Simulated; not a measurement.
Coulomb parameter of the 4d shell of the cadmium ion Cd3+ in the model configuration [Kr] 4d7.5 5s1.5, as a second difference U = [E(n + 0.25) + E(n - 0.25) - 2 E(n)] / (0.25)^2 with all orbitals relaxed. "Bare": the charge of the atom changes with n. "Screened": the 5s shell takes up the change at fixed total charge, which measures U(4d,4d) + U(5s,5s) - 2 U(4d,5s). Method: scalar-relativistic Kohn-Sham, BLYP, spin-unpolarised, spherical densities, point nucleus; computed with a radial shooting solver on a logarithmic mesh with Libxc functionals. Estimate both.

Answer. U(bare) = 16.543 eV, U(screened by 5s) = 2.880 eV, against the Slater integral F0(4d,4d) = 21.320 eV with frozen orbitals.

Time and hardware: 5 timed runs behind this took 0.11 to 0.12 s of wall time each (median 0.12 s), on one thread (processor not recorded).
